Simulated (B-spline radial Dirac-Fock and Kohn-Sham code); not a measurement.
**Scattering functions of No⁷⁷⁺**

System: the No⁷⁷⁺ ion, configuration [Ar] 3d7.

Input of the calculation (task.json; shells as n, l, electrons):

```json
{"items": [{
  "Z": 102,
  "q": 77,
  "cfg": [[1, 0, 2], [2, 0, 2], [2, 1, 6], [3, 0, 2], [3, 1, 6], [3, 2, 7]],
  "A": 259,
  "rrms": 5.8989,
  "do": ["scatter"],
  "s": [0.0, 0.05, 0.1, 0.15, 0.2, 0.25, 0.3, 0.35, 0.4, 0.45, 0.5, 0.6, 0.7, 0.8, 0.9, 1.0, 1.1, 1.2, 1.4, 1.6, 1.8, 2.0, 2.5, 3.0, 3.5, 4.0, 5.0, 6.0],
  "pz": [0, 0.1, 0.2, 0.3, 0.4, 0.5, 0.6, 0.8, 1.0, 1.2, 1.4, 1.6, 1.8, 2.0, 2.5, 3.0, 4.0, 5.0, 7.0, 10.0, 15.0, 20.0, 30.0, 40.0, 60.0, 100.0],
  "hv_scatter": [1000, 2000, 5000, 8047.8, 50000, 100000, 500000, 1000000]
}]}
```

Command: `python xray_run.py task.json out`

The computed values come from a radial B-spline solver: relativistic Hartree-Fock (Dirac-Fock) wave functions, averaged over the configuration. f₀ is the Fourier transform of the spherical electron density, S the Waller-Hartree incoherent function, and s = sin θ/λ. The electron scattering factor follows from the Mott-Bethe formula f_e = 0.023934 Å⁻¹·(Z − f₀)/s².

```
s (Å⁻¹)      f₀       S  f_e (Å)
      0  25.000   0.000        –
   0.05  24.995   0.005  737.216
    0.1  24.980   0.018  184.340
   0.15  24.955   0.041   81.956
    0.2  24.919   0.073   46.121
   0.25  24.874   0.114   29.535
    0.3  24.819   0.164   20.525
   0.35  24.754   0.222   15.092
    0.4  24.679   0.289   11.566
   0.45  24.595   0.365    9.149
    0.5  24.501   0.449    7.419
    0.6  24.286   0.641    5.167
    0.7  24.035   0.864    3.808
    0.8  23.750   1.116    2.926
    0.9  23.433   1.395    2.322
      1  23.085   1.698    1.889
    1.1  22.710   2.023    1.568
    1.2  22.308   2.369    1.325
    1.4  21.438   3.108    0.984
    1.6  20.494   3.896    0.762
    1.8  19.497   4.715    0.609
      2  18.468   5.547    0.500
    2.5  15.872   7.597    0.330
      3  13.438   9.494    0.236
    3.5  11.326  11.173    0.177
      4   9.606  12.630    0.138
      5   7.278  14.977    0.091
      6   6.002  16.755    0.064
```

f₀ starts at the number of electrons, 25, and has fallen to half at s ≈ 3.22 Å⁻¹. The sum of ⟨r²⟩ over the electrons is 0.2747 bohr². For an ion f_e diverges as s goes to zero, because of the net charge.
